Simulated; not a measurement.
Program: an electronic-structure code.

Input file:

```yaml
crystal:
  periodic: [false, false, false]
  atoms:
    - { symbol: F, position_ang: [-1.583006, -1.558011, -0.41175] }
    - { symbol: Si, position_ang: [-0.364042, -0.527324, -0.246487] }
    - { symbol: Si, position_ang: [1.296528, -1.04177, -1.63941] }
    - { symbol: C, position_ang: [0.219081, -0.034209, 1.465706] }
    - { symbol: C, position_ang: [-0.485254, 1.132074, 1.425345] }
    - { symbol: C, position_ang: [-1.174506, 1.199945, 0.019973] }
    - { symbol: H, position_ang: [1.632735, -2.42057, -1.832729] }
    - { symbol: H, position_ang: [2.490967, -0.408574, -1.114397] }
    - { symbol: H, position_ang: [1.070377, -0.467875, -2.940815] }
    - { symbol: H, position_ang: [0.846049, -0.452654, 2.275166] }
    - { symbol: H, position_ang: [-0.453859, 1.859342, 2.223334] }
    - { symbol: H, position_ang: [-0.939204, 2.07783, -0.596537] }
    - { symbol: H, position_ang: [-2.276521, 1.151904, 0.117259] }
basis:
  gaussian: { orbitals: STO-3G }
hamiltonian:
  xc: pbe0
md:
  timestep: 3.0
  n_steps: 25
  ensemble: nvt_langevin
  temperature: 500.0
  initial_velocities: maxwell_boltzmann
  seed: 175387
  temperature_schedule: [{ n_steps: 500, end_temperature: 100.0 }]
scf:
  lower_state_search: "off"
```

Run as:

```bash
$ dft run input.yaml --threads 1 --pin off --max-ram 2048MiB --backend cpu --events-out ev --progress --plain --runs-dir out
```

Task: Does this input run?

Result: The program refused the input.

```
Error: invalid value for `md.temperature_schedule`: takes 500 steps (the sum of its n_steps), more than the run's md.n_steps: 25 — raise that, or shorten the schedule
```

Timing: the PBE0/STO-3G dynamics run behind this (13 atoms in its input) lasted 0.02 s of wall time on one thread of Arm Neoverse V2. The host was shared, so the time is rough. The program was a development build.
